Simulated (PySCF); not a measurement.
C3H4N2, SMILES n1ccc[nH]1.

Geometry optimised at B3LYP-D3(BJ)/def2-SVP.

Two levels are set side by side: PBE/def2-TZVP (PySCF) and PBE0/def2-TZVP (PySCF). Same geometry, gas phase. Differences are taken from unrounded values.

```
quantity                      PBE0    PBE  PBE minus PBE0
---------------------------  -----  -----  --------------
orbital gap (eV)              7.61   5.53           -2.08
highest occupied level (eV)  -7.20  -6.12            1.09
lowest empty level (eV)       0.40  -0.59           -0.99
dipole moment (D)             2.29   2.23           -0.06
mean polarisability (bohr³)   45.1   46.1             1.0
```

PBE's occupied levels lie high since its potential decays too fast outside the molecule; exact exchange lowers them and widens the gap. Differences between two approximate levels are no errors against the true value.

Rough cost on one machine, each run with all the roots and properties that it gave: PBE0 against PBE within a factor of 2.
